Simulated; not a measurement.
One change: `CC(C)S` becomes `C[CH](C)[Cd][NH2]`.

PBE0-D4/def2-TZVP geometries, multiplicity 1. Each molecule was computed in one conformer, which needn't be the lowest.

Elements past krypton have def2 core potentials.

```tsv
property	`CC(C)S`
LUMO energy (ωB97M-V/def2-TZVPP) / eV	2.25
HOMO–LUMO gap (B3LYP/def2-TZVPP) / eV	6.74
HOMO energy (PBE0/def2-TZVPP) / eV	-6.72
size of the dipole moment (PBE/def2-TZVPP) / D	1.62
HOMO energy (PBE/def2-TZVPP) / eV	-5.48
size of the dipole moment (B3LYP/def2-TZVPP) / D	1.62
```

Give the same properties after the change, and the shifts. (Estimate.)

The calculation gave: 
```csv
property,`C[CH](C)[Cd][NH2]`,shift
LUMO energy (ωB97M-V/def2-TZVPP) / eV,1.17,-1.08
HOMO–LUMO gap (B3LYP/def2-TZVPP) / eV,5.59,-1.15
HOMO energy (PBE0/def2-TZVPP) / eV,-6.31,0.41
size of the dipole moment (PBE/def2-TZVPP) / D,1.26,-0.36
HOMO energy (PBE/def2-TZVPP) / eV,-5.07,0.41
size of the dipole moment (B3LYP/def2-TZVPP) / D,1.37,-0.25
```

With PBE0 the HOMO rises by 0.41 eV and the LUMO falls by 0.74 eV, so the gap narrows by about 1.15 eV. PBE moves the HOMO by 0.41 eV and ωB97M-V by 0.42 eV. Dipoles are sizes alone; their direction can turn.

B3LYP here is the variant with VWN-RPA as its local correlation; programs differ in this.

Positive LUMOs are unbound, so they and the gaps depend on the basis.

Wall-clock times of runs on species here (12 to 14 atoms): PBE0-D4/def2-TZVPP single point (2 runs), 1.8 to 15 s each on 2 to 4 threads; PBE0-D4/def2-TZVP vibrational analysis, 93 s on 4 threads. The processor wasn't recorded. The program was a development build.
